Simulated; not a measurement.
Reactions of `B[SiH2]F`.

Calculated with an electronic-structure code (gas phase, PBE0-D4/def2-TZVP geometries, no zero-point term in ΔE). CCSD(T)/CBS adds triple-zeta CCSD(T) − MP2 to the extrapolated MP2 energy (def2 sets, frozen cores). This one scheme is used for every species. Functionals use def2-TZVPP. B3LYP here is the variant with VWN-RPA as its local correlation; programs differ in this. Each species was taken in one conformer, which may not be the lowest. Close contacts that the SMILES don't draw, and that count in the energies: Cl···B 2.10 Å in `B[SiH2][SiH2][SiH2]Cl`.

```csv
reaction,CCSD(T)/CBS(def2) (kJ/mol)
`B[SiH2]F` + CH₃SH → `B[SiH2]CS` + H–F,131
`B[SiH2]F` + `N[SiH3]` → `B[SiH2]N[SiH3]` + H–F,70
`B[SiH2]F` + `NBO` → `NBO[SiH2]F` + BH₃,-136
`B[SiH2]F` + `BNC` → `BN(C)[SiH2]F` + BH₃,-76
`B[SiH2]F` + `[SiH3][SiH2]Cl` → `B[SiH2][SiH2][SiH2]Cl` + H–F,?
`B[SiH2]F` + `CBOC` → `BB(C)OC` + `F[SiH3]`,?
```

Task: Fill in the missing values. (An estimate is asked.)

Result: The calculation gave: `B[SiH2]F` + `[SiH3][SiH2]Cl` → `B[SiH2][SiH2][SiH2]Cl` + H–F: +88.3 kJ/mol; `B[SiH2]F` + `CBOC` → `BB(C)OC` + `F[SiH3]`: +6.2 kJ/mol.

Largest T1 diagnostic: 0.013, for `B[SiH2][SiH2][SiH2]Cl`.

Wall-clock times of runs on species here (2 to 13 atoms): PBE0-D4/def2-TZVPP single point (16 runs), 0.15 to 6.5 s each; PBE0-D4/def2-TZVP vibrational analysis (13 runs), 1.2 s to 4.8 min each. They ran on 2 to 4 threads of various Arm Neoverse and Intel Xeon processors (where recorded). Some hosts were shared, and the program was a development build.
